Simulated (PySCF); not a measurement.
Two species compared at the same levels of theory.

First species: 4-cyanostyrene, C9H7N.
SMILES: `C=Cc1ccc(C#N)cc1`

Second species: C₁₁H₁₁ClN₂.
SMILES: `c1cc(-c2nn(C)c(c2)Cl)ccc1C`

Levels: B3LYP/def2-SVPD for dipole moment, HOMO energy, LUMO energy, HOMO–LUMO gap, static isotropic polarisability and electronic spatial extent ⟨r²⟩ about the centre of nuclear charge; TDDFT B3LYP/def2-SVPD for lowest singlet excitation; TDA B3LYP/def2-SVPD for lowest triplet excitation (Tamm–Dancoff); PBE0-D3(BJ)/def2-SVP for rotational constant A and rotational constant C. Geometries: PBE0-D3(BJ)/def2-SVP. Each structure is a single optimised conformer of the isolated species, non-relativistic unless stated. Electronic properties by PySCF.

Dipoles, sizes and rotational constants follow the conformer. The torsions of the flexible species, by atom-mapped SMILES:
- `[CH2:1]=[CH:2][c:3]1[cH:4][cH:5][c:6]([C:7]#[N:8])[cH:9][cH:10]1`: C1–C2–C3–C4 175°
- `[CH3:1][c:2]1[cH:3][cH:4][c:5](-[c:6]2[cH:7][c:8]([Cl:9])[n:10]([CH3:11])[n:12]2)[cH:13][cH:14]1`: C4–C5–C6–C7 2°

Values for the first species:

| Quantity | Value |
| --- | --- |
| Dipole moment | 5.00 D |
| HOMO energy | -6.96 eV |
| LUMO energy | -2.30 eV |
| HOMO–LUMO gap | 4.66 eV |
| Lowest singlet excitation | 4.53 eV |
| Lowest triplet excitation (Tamm–Dancoff) | 2.94 eV |
| Static isotropic polarisability | 120.4 au |
| Electronic spatial extent ⟨r²⟩ about the centre of nuclear charge | 1724 bohr² |
| Rotational constant A | 4.994 GHz |
| Rotational constant C | 0.621 GHz |

Estimate the same properties for the second species, and the change in each.

| property | first | second | second less first |
| --- | --- | --- | --- |
| dipole moment | 5.00 D | 0.74 D | -4.26 D |
| HOMO energy | -6.96 eV | -6.03 eV | +0.93 eV |
| LUMO energy | -2.30 eV | -0.90 eV | +1.40 eV |
| HOMO–LUMO gap | 4.66 eV | 5.13 eV | +0.47 eV |
| lowest singlet excitation | 4.53 eV | 4.73 eV | +0.20 eV |
| lowest triplet excitation (Tamm–Dancoff) | 2.94 eV | 3.43 eV | +0.49 eV |
| static isotropic polarisability | 120.4 au | 168.1 au | +47.7 au |
| electronic spatial extent ⟨r²⟩ about the centre of nuclear charge | 1724 bohr² | 4483 bohr² | +2759 bohr² |
| rotational constant A | 4.994 GHz | 2.047 GHz | -2.947 GHz |
| rotational constant C | 0.621 GHz | 0.229 GHz | -0.392 GHz |

On the first: The polarisability is 17.85 Å³ as a volume (1 au = 0.148185 Å³), or 1.77 au for each of the 68 electrons. No computed singlet falls in the visible range (750 to 380 nm, 1.65 to 3.26 eV); S1 lies 1.27 eV above its blue end.

On the second: The dipole matches unit charges of opposite sign 0.15 Å apart (1 e·Å = 4.8032 D). The polarisability is 24.90 Å³ as a volume (1 au = 0.148185 Å³), or 1.56 au for each of the 108 electrons.

Wall time of the runs with 17 to 25 atoms in the input: PBE0-D3(BJ)/def2-SVP geometry optimisation (2 runs), 80 s to 6.2 min each; TDDFT B3LYP/def2-SVPD (2 runs), 3.8 to 4.2 min each. They ran on one thread of Arm Neoverse V1 (where recorded). The times give a sense of scale, and aren't a controlled comparison. Some hosts were shared with other jobs, which can slow a run.
